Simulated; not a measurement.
Results of a calculation; reference values are marked as such.
The nuclear charge of the thorium ion Th2+ is varied continuously with 88 electrons held in [Rn] 5f1 6d1. Level of theory: scalar-relativistic Kohn-Sham, r2SCAN, spin-polarised, spherical densities, finite nucleus; open shells are filled with parallel spins first (spin-orbit coupling, left out, can overturn this in heavy ions); meta-GGA in the generalised Kohn-Sham scheme; Fermi nuclear charge, rms radius 5.7848 fm (a radial shooting solver on a logarithmic mesh with Libxc functionals). By the Hellmann-Feynman theorem dE/dZ = E(electron-nucleus)/Z, the electronic potential at the nucleus (averaged over a nucleus of fixed radius). The scalar-relativistic energy here is not variational (the density holds large components alone), so the two differ by a part that grows with Z.

Z     E (hartree)  E(electron-nucleus)/Z (hartree)  HOMO  e(HOMO) (eV)  <r> HOMO (bohr)
89    -25693.7967                         -726.636    5f        -2.972            2.534
89.2  -25841.1218                         -729.330    5f        -4.634            2.170
89.4  -25989.0011                         -732.021    5f        -6.605            1.968
89.6  -26137.4345                         -734.713    5f        -8.786            1.836
89.8  -26286.4226                         -737.407    5f       -11.131            1.739
90    -26435.9662                         -740.106    5f       -13.611            1.662
90.2  -26586.0664                         -742.810    6d       -15.703            2.751
90.4  -26736.7242                         -745.518    6d       -17.560            2.678
90.6  -26887.9408                         -748.232    6d       -19.480            2.611
90.8  -27039.7174                         -750.951    6d       -21.460            2.550
91    -27192.0554                         -753.677    6d       -23.498            2.493

The central difference of E at Z = 90 is -749.110 hartree, to compare with the third column; the second derivative is -13.9 hartree.

Cost: 11 timed runs behind this needed 0.3 to 0.36 s of wall time each (median 0.31 s), on one thread (processor not recorded).
